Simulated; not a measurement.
CH6O2Si2, SMILES `[SiH3]OC1O[SiH2]1` at its PBE0-D4/def2-TZVP geometry, where that method's forces vanish. Total charge 0; spin multiplicity 1.

```xyz
11

Si   -1.6202    0.4682   -0.8042
O    -0.4604    1.0720    0.2041
C     0.8371    0.6024    0.1769
O     1.4141    0.4842    1.4830
Si    1.3242   -1.0449    0.8112
H    -1.3006    0.7576   -2.2276
H    -1.7146   -1.0075   -0.6344
H    -2.8849    1.1321   -0.4190
H     1.4671    1.1908   -0.4925
H     2.6133   -1.6993    0.4960
H     0.3248   -1.9556    1.4065
```

Question: What forces (eV/Å) does PBE-D4/def2-TZVPP give on these atoms in the Gaussian-basis code of the program? (Estimate.)

Answer: the program gave:
```
Si1 -0.255 -0.150 -0.237
O2  -0.163  0.391  0.320
C3   0.078  0.046 -0.340
O4   0.248  0.492  0.686
Si5  0.023 -0.671 -0.203
H6   0.023  0.029 -0.163
H7  -0.013 -0.164  0.012
H8  -0.133  0.081  0.046
H9   0.149  0.124 -0.178
H10  0.166 -0.078 -0.021
H11 -0.123 -0.100  0.079
```

Wall times of runs on this molecule (11 atoms): PBE-D4/def2-TZVPP single point, 2.7 s; PBE0-D4/def2-TZVP vibrational analysis, 2.7 min. They ran on 4 threads of Arm Neoverse V2. The hosts were shared with other jobs. The program was a development build.
